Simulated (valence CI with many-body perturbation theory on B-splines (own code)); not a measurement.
# Level structure of Mt6+

Computed by configuration interaction combined with many-body perturbation theory (CI+MBPT): three valence electrons over a frozen Dirac-Fock core [Rn] 5f14, radial functions for each j: 7 s, 7 p, 8 d, 6 f, 4 g, 1 h, with the one-electron correlation potential Σ1 (screened to all orders), the two-electron term Σ2, the three-electron term Σ3, Breit, model QED; selected single and double excitations, second order for the rest, scaled by the run's own slope (own B-spline code, finite nucleus).

No measured levels were compared; by estimate terms of the open shell hold to 2 to 4 % of their energy, and close levels can change places; different configurations can be misplaced against each other by 1,000 to 8,000 cm⁻¹. Only levels of the ground parity were solved; by the run's estimate the other parity begins above the list, which can be wrong where configurations are misplaced. The start configuration was taken from a lighter ion of the sequence.

Levels 1 to 31 of 31, with energies above the lowest level, (6d3/2^3) J=3/2. "Leading %" is the weight of the configuration and term that name the level; weights of strongly mixed levels are sums over their largest components and can fall short, so below about 35 % the name and the second component can differ from the true leading terms, or belong to a minority configuration. In the jj column 3d3/2^4 stands for four electrons in 3d with j = 3/2.

| No. | Configuration | Term | J | E (cm⁻¹) | Leading % | Leading jj | Second component |
| --- | --- | --- | --- | --- | --- | --- | --- |
| 1 | 6d3 | 4F | 3/2 | 0.0 | 58 | 6d3/2^3 (92 %) | 30 % 6d3 2D |
| 2 | 6d3 | 4F | 5/2 | 18768 | 88 | 6d3/2^2 6d5/2 (96 %) | 11 % 6d3 2D |
| 3 | 6d3 | 4P | 3/2 | 23915 | 37 | 6d3/2^2 6d5/2 (94 %) | 32 % 6d3 2P |
| 4 | 6d3 | 4F | 7/2 | 26264 | 50 | 6d3/2^2 6d5/2 (87 %) | 39 % 6d3 2G |
| 5 | 6d3 | 4P | 1/2 | 27312 | 55 | 6d3/2^2 6d5/2 (98 %) | 43 % 6d3 2P |
| 6 | 6d3 | 2G | 9/2 | 28000 | 43 | 6d3/2^2 6d5/2 (95 %) | 37 % 6d3 2H |
| 7 | 6d3 | 4P | 5/2 | 42861 | 61 | 6d3/2^2 6d5/2 (71 %) | 22 % 6d3 2D |
| 8 | 6d3 | 4F | 7/2 | 45611 | 48 | 6d3/2 6d5/2^2 (92 %) | 48 % 6d3 2G |
| 9 | 6d3 | 4F | 9/2 | 48719 | 53 | 6d3/2 6d5/2^2 (90 %) | 45 % 6d3 2H |
| 10 | 6d3 | 4P | 3/2 | 51435 | 43 | 6d3/2 6d5/2^2 (92 %) | 36 % 6d3 2D |
| 11 | 6d3 | 2P | 1/2 | 51589 | 50 | 6d3/2 6d5/2^2 (94 %) | 45 % 6d3 4P |
| 12 | 6d3 | 2H | 11/2 | 57090 | 100 | 6d3/2 6d5/2^2 (100 %) |  |
| 13 | 6d3 | 2D | 5/2 | 58216 | 64 | 6d3/2 6d5/2^2 (69 %) | 17 % 6d3 2F |
| 14 | 6d3 | 2F | 5/2 | 58514 | 36 | 6d3/2 6d5/2^2 (75 %) | 22 % 6d3 2D |
| 15 | 6d3 | 2F | 7/2 | 63007 | 83 | 6d3/2 6d5/2^2 (91 %) | 11 % 6d3 2G |
| 16 | 6d2 7s | 4F | 3/2 | 64996 | 83 | 6d3/2^2 7s (88 %) | 12 % 6d2 7s 2D |
| 17 | 6d3 | 2D | 3/2 | 71900 | 41 | 6d3/2 6d5/2^2 (48 %) | 39 % 6d3 2P |
| 18 | 6d2 7s | 4F | 5/2 | 72010 | 59 | 6d3/2^2 7s (65 %) | 10 % 6d2 7s 2D |
| 19 | 6d3 | 2G | 9/2 | 74112 | 53 | 6d5/2^3 (92 %) | 27 % 6d3 4F |
| 20 | 6d2 7s | 4P | 1/2 | 84464 | 78 | 6d3/2^2 7s (82 %) | 16 % 6d2 7s 2S |
| 21 | 6d3 | 2D | 3/2 | 87485 | 82 | 6d3/2 6d5/2^2 (48 %) | 8 % 6d3 2P |
| 22 | 6d2 7s | 4F | 7/2 | 88788 | 92 | 6d3/2 6d5/2 7s (95 %) | 5 % 6d2 7s 2F |
| 23 | 6d3 | 2D | 5/2 | 92204 | 57 | 6d5/2^3 (68 %) | 13 % 6d3 2F |
| 24 | 6d2 7s | 4F | 5/2 | 94805 | 30 | 6d3/2 6d5/2 7s (86 %) | 26 % 6d2 7s 4P |
| 25 | 6d2 7s | 4P | 3/2 | 97964 | 86 | 6d3/2 6d5/2 7s (97 %) | 9 % 6d2 7s 2D |
| 26 | 6d2 7s | 4F | 9/2 | 99683 | 64 | 6d3/2 6d5/2 7s (77 %) | 34 % 6d2 7s 2G |
| 27 | 6d2 7s | 2F | 5/2 | 103790 | 43 | 6d3/2 6d5/2 7s (77 %) | 33 % 6d2 7s 4P |
| 28 | 6d2 7s | 2D | 3/2 | 107350 | 50 | 6d3/2 6d5/2 7s (77 %) | 24 % 6d2 7s 2P |
| 29 | 6d2 7s | 2G | 7/2 | 108160 | 69 | 6d3/2 6d5/2 7s (96 %) | 27 % 6d2 7s 2F |
| 30 | 6d2 7s | 2P | 1/2 | 114910 | 75 | 6d3/2 6d5/2 7s (83 %) | 12 % 6d2 7s 4P |
| 31 | 6d2 7s | 2G | 9/2 | 121150 | 63 | 6d5/2^2 7s (79 %) | 36 % 6d2 7s 4F |

Where two levels of one J and parity lie close, their mixing, g and order are uncertain.

The ionisation energy to 6d2 3F_2 of the next ion comes out as 80.824 eV. All 31 levels together are meant to be complete up to 126000 cm⁻¹.

Run time: the calculation behind this took 97 s of wall time on one thread of Arm Neoverse V1. The host was shared, so the time is rough.
